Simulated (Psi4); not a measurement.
H$_{4}$Al$_{2}$F$_{4}$N$_{2}$, singlet, at a GFN2-xTB geometry (such geometries of metal compounds can be far from the true shape).

Here is a job for Psi4.
```
memory 2 GB

molecule mol {
0 1
Al    1.339603   -0.037544   -0.022902
Al   -1.339603    0.037544    0.022902
N     0.038978    1.403019   -0.020033
H     0.041657    2.001721   -0.844829
H     0.070192    2.024234    0.787344
F     2.126853   -0.038813    1.419935
F     2.075949   -0.078974   -1.491787
N    -0.038978   -1.403019    0.020033
H    -0.070192   -2.024234   -0.787344
H    -0.041657   -2.001721    0.844829
F    -2.075949    0.078974    1.491787
F    -2.126853    0.038813   -1.419935
}

set {
  basis sto-3g
  reference rks
}

energy('b3lyp5')
print_variables()
```

Problem. Predict the nuclear repulsion energy from B3LYP5/STO-3G (Psi4 1.11).

Solution. 581.3283 Eh

Problem. What dipole moment does B3LYP5/STO-3G give?

Solution. 0.00 D

Problem. Give the total energy at the level B3LYP5/STO-3G.

Solution. -983.060897 Ha

Problem. What number of basis functions does B3LYP5/STO-3G give?

Solution. 52
